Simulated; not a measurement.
A set of 12 reactions (group exchange), with CCSD(T)/CBS values in kJ/mol:

```csv
reaction,ΔE
`[F][SnH2][AsH2]` + CH₃OH → `O[AsH2]` + `[CH3][SnH2][F]`,4.6
`C[SiH](F)[SiH2]S` + `CSS` → `C[SiH](F)S` + `CS[SiH2]S`,-172.6
`B[CH2][GeH2][Cl]` + CH₄ → `B[CH2][GeH2][CH3]` + HCl,88.8
`[NH2][GaH][SiH2]O` + `CCOCF` → `C[CH2][GaH][NH2]` + `O[SiH2]OCF`,-151.4
`CCCC(C)CC` + `CCC` → `CCC(C)CC(C)C` + `CC`,-5.2
`[O]1[SiH2][SnH2]1` + `C=C(O)C(=C)F` → `F[SiH]1[O][SnH2]1` + `C=CC(=C)O`,-227.5
`[O]=[Mo]([OH])(=[S])[Cl]` + CH₄ → `[CH3][Mo](=[O])(=[S])[Cl]` + H₂O,94.4
`[Cl][SnH2][Br]` + `FCC=C(F)F` → `F[CH2][SnH2][Br]` + `FC(F)=CCl`,179.6
`C[B]([GaH2])CO` + CH₄ → `CB(C)CO` + `[GaH3]`,10.2
`C[CH2][Zn][CH3]` + `CI` → `CCCI` + `[CH3][ZnH]`,3.2
`[NH2][GaH][SiH2]O` + `CC(O)O` → `[NH2][GaH][SiH3]` + `OCC(O)O`,150.1
`CBNC[SiH3]` + `N=C(O)[SiH3]` → `N=C(O)[SiH2][SiH3]` + `CBNC`,-19.6
```

Computed with an electronic-structure code on PBE0-D4/def2-TZVP structures; ΔE is electronic, products minus reactants. CCSD(T)/CBS is the MP2 limit (def2-TZVPP, def2-QZVPP) plus CCSD(T) − MP2 in def2-TZVPP, frozen cores. This one scheme is used for every species. DFT in def2-TZVPP. def2 core potentials past Kr. For As, Br, Ga, Ge, I, Mo, Sn outer-core shells are correlated without core-valence functions, which leaves a few kJ/mol of doubt a bond. Scalar relativity is left out up to krypton. Each species was taken in one conformer, which may not be the lowest. Close contacts that the SMILES don't draw, and that count in the energies: O···Ga 2.33 Å in `C[B]([GaH2])CO`.

Q: Give the mean, mean absolute and largest difference (level minus CCSD(T)/CBS, kJ/mol) for: PBE-D4, PBE0-D4, ωB97X-V, B2PLYP, PBE, PBE0, HF/def2-TZVPP, MP2/def2-TZVPP, SCS-MP2/def2-TZVPP, CCSD(T)/def2-TZVPP, SCS-MP2/def2-QZVPP, HF/CBS(def2), MP2/CBS(def2), CCSD/CBS(def2). (Estimate.)

A: the program gave:
```tsv
level	mean	mean absolute	largest
PBE-D4	4.7	11.0	27.3
PBE0-D4	3.4	8.2	19.5
ωB97X-V	2.4	6.5	15.4
B2PLYP	3.2	4.6	17.4
PBE	6.0	12.3	29.7
PBE0	4.4	9.1	21.5
HF/def2-TZVPP	4.7	10.0	28.4
MP2/def2-TZVPP	-2.3	4.9	-13.5
SCS-MP2/def2-TZVPP	-0.8	4.2	-10.2
CCSD(T)/def2-TZVPP	-0.9	2.9	-6.0
SCS-MP2/def2-QZVPP	-0.5	5.0	-8.0
HF/CBS(def2)	4.5	10.2	28.9
MP2/CBS(def2)	-1.4	5.5	-13.5
CCSD/CBS(def2)	0.2	1.8	-3.8
```

The largest T1 diagnostic in the set is 0.025, for `[CH3][Mo](=[O])(=[S])[Cl]` (customary mark 0.02).

CCSD(T)/CBS is a level of theory with its own doubt, and the functionals carry their triple-zeta basis error, so these figures describe this set and don't rank the functionals.

Wall times of runs on species here (2 to 26 atoms): PBE-D4/def2-TZVPP single point (45 runs), 0.25 to 7.5 s each on 2 to 6 threads, plus one NVIDIA H100 GPU for 3 of the runs; wB97X-V/def2-TZVPP single point (45 runs), 0.5 to 23 s each on 2 to 6 threads, plus one NVIDIA H100 GPU for 3 of the runs; CCSD(T)/def2-QZVPP single point (7 runs), 0.95 s to 4.8 min each on 2 to 4 threads; CCSD(T)/def2-TZVPP single point (43 runs), 0.25 s to 6.5 min each on 2 to 6 threads, plus one NVIDIA H100 GPU for 4 of the runs. They ran on various AMD EPYC, Arm Neoverse and Intel Xeon processors (where recorded). Some hosts and some GPUs were shared, and the program was a development build.
